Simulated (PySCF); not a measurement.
All values below come from M06-2X/def2-TZVP in PySCF 2.14.0.

```python
import json, numpy as np
from pyscf import gto, dft
from fastk import lowrank_exchange
atoms = """
B     -0.614799     0.007058    -0.154707
C      0.914868    -0.012031    -0.068547
N      2.062201    -0.024155    -0.000753
H     -1.225908    -0.814437     0.434799
H     -1.136025     0.842436    -0.807590
"""
def scf(charge, spin, dm0=None):
    mol = gto.M(atom=atoms, basis='def2-tzvp', ecp={}, charge=charge, spin=spin, verbose=4, max_memory=3780)
    mf = dft.KS(mol, xc='m062x').density_fit(auxbasis="def2-universal-jkfit")
    mf.grids.level = 4
    mf.conv_tol = 1e-8
    mf.max_cycle = 60
    mf.kernel(dm0)
    if not mf.converged:
        mf = mf.newton().run(mf.mo_coeff, mf.mo_occ).undo_soscf()
    return mf
mf = scf(0, 0)
lowrank_exchange(mf)  # same exchange matrices as the stock routine, built faster for response steps
e, occ = np.ravel(mf.mo_energy), np.ravel(mf.mo_occ)
ev = 27.211386245988
occupied, empty = np.sort(e[occ > 0]) * ev, np.sort(e[occ == 0]) * ev
print("highest occupied levels (eV):", np.round(occupied[-6:], 3))
print("lowest empty levels (eV):", np.round(empty[:6], 3))
res = dict(converged=bool(mf.converged), energy=mf.e_tot, dispersion=float(mf.get_dispersion()) if mf.do_disp() else 0.0, nlc=bool(mf.do_nlc()), nao=mf.mol.nao, cycles=mf.cycles,
           occupied=occupied[-8:].tolist(), empty=empty[:8].tolist(), dipole=mf.dip_moment().tolist(), s2=float(mf.spin_square()[0]),
           mulliken=mf.mulliken_pop(verbose=3)[1].tolist(), meta_lowdin=mf.mulliken_meta(verbose=3)[1].tolist())
mf.grids = dft.gen_grid.Grids(mf.mol).set(level=2).build()  # coarser grid for the response steps
for singlet, n in ((True, 6), (False, 3)):
    td = mf.TDA(); td.singlet = singlet; td.nstates = n; td.conv_tol = 1e-4; td.kernel(); td.analyze(verbose=3)
    res["singlets" if singlet else "triplets"] = dict(e=(td.e * ev).tolist(), converged=np.ravel(td.converged).tolist(), f=td.oscillator_strength().tolist() if singlet else None)
dm = mf.make_rdm1()
res["vertical"] = []
for charge, spin in [(1, 1)]:
    ion = scf(charge, spin, np.array([dm / 2, dm / 2]) if dm.ndim == 2 else dm.sum(0))
    res["vertical"].append(dict(charge=charge, spin=spin, energy=ion.e_tot, converged=bool(ion.converged), s2=float(ion.spin_square()[0]), homo=float(np.ravel(ion.mo_energy)[np.ravel(ion.mo_occ) > 0].max() * ev)))
json.dump(res, open("result.json", "w"))
```

Output (fastk is a local helper that only speeds up exchange builds; the second block of atomic charges is the meta-Löwdin one):

```
nuclear repulsion = 46.2236466454794
number of shells = 41
number of NR pGTOs = 154
number of NR cGTOs = 105
basis = def2-tzvp
ecp = {}

******** <class 'pyscf.df.df_jk.DFRKS'> ********
method = DFRKS
initial guess = minao
damping factor = 0
level_shift factor = 0
DIIS = <class 'pyscf.scf.diis.CDIIS'>
diis_start_cycle = 1
diis_space = 8
diis_damp = 0
SCF conv_tol = 1e-08
SCF conv_tol_grad = None
SCF max_cycles = 60
direct_scf = False
XC library pyscf.dft.libxc version 7.1.2
    S. Lehtola, C. Steigemann, M. J. T. Oliveira, and M. A. L. Marques,  SoftwareX 7, 1–5 (2018)
XC functionals = m062x
    Y. Zhao and D. G. Truhlar,  Theor. Chem. Acc. 120, 215 (2008)
    Y. Zhao and D. G. Truhlar,  Theor. Chem. Acc. 120, 215 (2008)
radial grids:
    Treutler-Ahlrichs [JCP 102, 346 (1995); DOI:10.1063/1.469408] (M4) radial grids

becke partition: Becke, JCP 88, 2547 (1988); DOI:10.1063/1.454033
grids dens level: 4
symmetrized grids: False
small_rho_cutoff = 0
Initial guess from minao.
tot grids = 116008
******** <class 'pyscf.df.df.DF'> ********
auxbasis = def2-universal-jkfit
init E= -119.037325944893
  HOMO = -0.36547897597225  LUMO = -0.136924613058598  gap/eV = 6.21928
cycle= 1 E= -118.835041195708  delta_E= 0.202  |g|= 0.318  |ddm|= 1.72
  HOMO = -0.379981521147609  LUMO = -0.108048488412637  gap/eV = 7.39967
cycle= 2 E= -118.793407503058  delta_E= 0.0416  |g|= 0.571  |ddm|= 0.494
  HOMO = -0.40694043689227  LUMO = -0.0921138315790575  gap/eV = 8.56687
cycle= 3 E= -118.865006539149  delta_E= -0.0716  |g|= 0.0235  |ddm|= 0.284
  HOMO = -0.40852299774118  LUMO = -0.084821661134006  gap/eV = 8.80836
cycle= 4 E= -118.865193694272  delta_E= -0.000187  |g|= 0.0113  |ddm|= 0.0394
  HOMO = -0.407813456448611  LUMO = -0.0861191274207123  gap/eV = 8.75375
cycle= 5 E= -118.8652285279  delta_E= -3.48e-05  |g|= 0.00219  |ddm|= 0.00941
  HOMO = -0.408258703477701  LUMO = -0.0863157049763039  gap/eV = 8.76052
cycle= 6 E= -118.865229866948  delta_E= -1.34e-06  |g|= 0.000566  |ddm|= 0.00322
  HOMO = -0.408140493795456  LUMO = -0.0861988555081421  gap/eV = 8.76048
cycle= 7 E= -118.865229949654  delta_E= -8.27e-08  |g|= 0.000137  |ddm|= 0.000509
  HOMO = -0.408162694285414  LUMO = -0.0862135516756695  gap/eV = 8.76068
cycle= 8 E= -118.865229954665  delta_E= -5.01e-09  |g|= 1.97e-05  |ddm|= 0.000164
  HOMO = -0.40816320082298  LUMO = -0.0862109412058381  gap/eV = 8.76077
Extra cycle  E= -118.865229954794  delta_E= -1.29e-10  |g|= 2.16e-05  |ddm|= 2.77e-05
converged SCF energy = -118.865229954794
highest occupied levels (eV): [-18.95  -14.27  -13.193 -12.352 -11.897 -11.107]
lowest empty levels (eV): [-2.346  1.528  1.607  2.341  2.626  2.681]
Dipole moment(X, Y, Z, Debye): -2.89781,  0.03300, -0.16811
 ** Mulliken atomic charges  **
charge of    0B =     -0.00379
charge of    1C =     -0.15694
charge of    2N =      0.04505
charge of    3H =      0.05784
charge of    4H =      0.05784
 ** Mulliken atomic charges  **
charge of    0B =      0.03646
charge of    1C =      0.02249
charge of    2N =     -0.14987
charge of    3H =      0.04546
charge of    4H =      0.04546
tot grids = 44152

******** <class 'pyscf.tdscf.rks.TDA'> for <class 'pyscf.df.df_jk.DFRKS'> ********
nstates = 6 singlet
deg_eia_thresh = 1.000e-03
wfnsym = None
conv_tol = 0.0001
eigh lindep = 1e-12
eigh level_shift = 0
eigh max_cycle = 100

Excitation energies (eV)
[4.61793562 6.11668387 6.39673188 6.64610826 7.96671987 8.33173811]

** Singlet excitation energies and oscillator strengths **
Excited State   1:      4.61794 eV    268.48 nm  f=0.0000
Excited State   2:      6.11668 eV    202.70 nm  f=0.0151
Excited State   3:      6.39673 eV    193.82 nm  f=0.0000
Excited State   4:      6.64611 eV    186.55 nm  f=0.0775
Excited State   5:      7.96672 eV    155.63 nm  f=0.0055
Excited State   6:      8.33174 eV    148.81 nm  f=0.0000

******** <class 'pyscf.tdscf.rks.TDA'> for <class 'pyscf.df.df_jk.DFRKS'> ********
nstates = 3 triplet
deg_eia_thresh = 1.000e-03
wfnsym = None
conv_tol = 0.0001
eigh lindep = 1e-12
eigh level_shift = 0
eigh max_cycle = 100

Excitation energies (eV)
[4.31131362 4.96651836 5.41760118]

** Triplet excitation energies and oscillator strengths **
Excited State   1:      4.31131 eV    287.58 nm  f=0.0000
Excited State   2:      4.96652 eV    249.64 nm  f=0.0000
Excited State   3:      5.41760 eV    228.85 nm  f=0.0000

nuclear repulsion = 46.2236466454794
number of shells = 41
number of NR pGTOs = 154
number of NR cGTOs = 105
basis = def2-tzvp
ecp = {}

******** <class 'pyscf.df.df_jk.DFUKS'> ********
method = DFUKS
initial guess = minao
damping factor = 0
level_shift factor = 0
DIIS = <class 'pyscf.scf.diis.CDIIS'>
diis_start_cycle = 1
diis_space = 8
diis_damp = 0
SCF conv_tol = 1e-08
SCF conv_tol_grad = None
SCF max_cycles = 60
direct_scf = False
number electrons alpha = 10  beta = 9
XC library pyscf.dft.libxc version 7.1.2
    S. Lehtola, C. Steigemann, M. J. T. Oliveira, and M. A. L. Marques,  SoftwareX 7, 1–5 (2018)
XC functionals = m062x
    Y. Zhao and D. G. Truhlar,  Theor. Chem. Acc. 120, 215 (2008)
    Y. Zhao and D. G. Truhlar,  Theor. Chem. Acc. 120, 215 (2008)
radial grids:
    Treutler-Ahlrichs [JCP 102, 346 (1995); DOI:10.1063/1.469408] (M4) radial grids

becke partition: Becke, JCP 88, 2547 (1988); DOI:10.1063/1.454033
grids dens level: 4
symmetrized grids: False
small_rho_cutoff = 0
tot grids = 116008
******** <class 'pyscf.df.df.DF'> ********
auxbasis = def2-universal-jkfit
init E= -118.865229954794
  alpha nocc = 10  HOMO = -0.408162554260901  LUMO = -0.0862125937474012
  beta  nocc = 9  HOMO = -0.437193986332414  LUMO = -0.408162554260903

WARN: HOMO -0.408162554260901 >= LUMO -0.408162554260903

cycle= 1 E= -118.362506202037  delta_E= 0.503  |g|= 0.238  |ddm|= 0.387
  alpha nocc = 10  HOMO = -0.738343216022473  LUMO = -0.385514816435759
  beta  nocc = 9  HOMO = -0.755013439636416  LUMO = -0.588522130524233
  HOMO = -0.738343216022  LUMO = -0.588522130524  gap/eV = 4.07684
cycle= 2 E= -118.367236900413  delta_E= -0.00473  |g|= 0.257  |ddm|= 0.378
  alpha nocc = 10  HOMO = -0.737610222201985  LUMO = -0.363137540593847
  beta  nocc = 9  HOMO = -0.735195315534082  LUMO = -0.540833482749475
  HOMO = -0.735195315534  LUMO = -0.540833482749  gap/eV = 5.28885
cycle= 3 E= -118.39738004402  delta_E= -0.0301  |g|= 0.0772  |ddm|= 0.168
  alpha nocc = 10  HOMO = -0.725656280093338  LUMO = -0.345137013558272
  beta  nocc = 9  HOMO = -0.716516657202568  LUMO = -0.525102806711901
  HOMO = -0.716516657203  LUMO = -0.525102806712  gap/eV = 5.20864
cycle= 4 E= -118.400406369989  delta_E= -0.00303  |g|= 0.0247  |ddm|= 0.0483
  alpha nocc = 10  HOMO = -0.722316573780768  LUMO = -0.342784976980193
  beta  nocc = 9  HOMO = -0.715017317746716  LUMO = -0.520053438080044
  HOMO = -0.715017317747  LUMO = -0.52005343808  gap/eV = 5.30524
cycle= 5 E= -118.400847521728  delta_E= -0.000441  |g|= 0.00747  |ddm|= 0.022
  alpha nocc = 10  HOMO = -0.723344110392977  LUMO = -0.344063967914801
  beta  nocc = 9  HOMO = -0.716352347343483  LUMO = -0.517500247144113
  HOMO = -0.716352347343  LUMO = -0.517500247144  gap/eV = 5.41104
cycle= 6 E= -118.401016794199  delta_E= -0.000169  |g|= 0.00638  |ddm|= 0.0138
  alpha nocc = 10  HOMO = -0.722303883408991  LUMO = -0.343753823292204
  beta  nocc = 9  HOMO = -0.716384111492058  LUMO = -0.516057179998612
  HOMO = -0.716384111492  LUMO = -0.516057179999  gap/eV = 5.45117
cycle= 7 E= -118.401111491341  delta_E= -9.47e-05  |g|= 0.00287  |ddm|= 0.0122
  alpha nocc = 10  HOMO = -0.721056568105373  LUMO = -0.343582844280064
  beta  nocc = 9  HOMO = -0.716344231786071  LUMO = -0.515587406383268
  HOMO = -0.716344231786  LUMO = -0.515587406383  gap/eV = 5.46287
cycle= 8 E= -118.401135678145  delta_E= -2.42e-05  |g|= 0.000993  |ddm|= 0.00738
  alpha nocc = 10  HOMO = -0.720446005534477  LUMO = -0.343352658666523
  beta  nocc = 9  HOMO = -0.716270825811097  LUMO = -0.51537319387068
  HOMO = -0.716270825811  LUMO = -0.515373193871  gap/eV = 5.46670
cycle= 9 E= -118.401139327996  delta_E= -3.65e-06  |g|= 0.000367  |ddm|= 0.00317
  alpha nocc = 10  HOMO = -0.720253237895307  LUMO = -0.343317874330832
  beta  nocc = 9  HOMO = -0.716229645431818  LUMO = -0.515321100506421
  HOMO = -0.716229645432  LUMO = -0.515321100506  gap/eV = 5.46700
cycle= 10 E= -118.401139686101  delta_E= -3.58e-07  |g|= 0.000137  |ddm|= 0.000954
  alpha nocc = 10  HOMO = -0.720180698678785  LUMO = -0.343309242073939
  beta  nocc = 9  HOMO = -0.716210291680101  LUMO = -0.515294884833413
  HOMO = -0.71621029168  LUMO = -0.515294884833  gap/eV = 5.46719
cycle= 11 E= -118.401139760884  delta_E= -7.48e-08  |g|= 4.52e-05  |ddm|= 0.000433
  alpha nocc = 10  HOMO = -0.720166803668507  LUMO = -0.343313744896976
  beta  nocc = 9  HOMO = -0.716213001656481  LUMO = -0.515291661438598
  HOMO = -0.716213001656  LUMO = -0.515291661439  gap/eV = 5.46735
cycle= 12 E= -118.401139769451  delta_E= -8.57e-09  |g|= 1.24e-05  |ddm|= 0.000156
  alpha nocc = 10  HOMO = -0.720161929316538  LUMO = -0.343312266670669
  beta  nocc = 9  HOMO = -0.716210569467776  LUMO = -0.515291948540067
  HOMO = -0.716210569468  LUMO = -0.51529194854  gap/eV = 5.46727
Extra cycle  E= -118.401139769659  delta_E= -2.08e-10  |g|= 9.01e-06  |ddm|= 1.74e-05
converged SCF energy = -118.401139769659  <S^2> = 0.76232802  2S+1 = 2.0122903
```

Cost: very roughly 110 core-seconds.
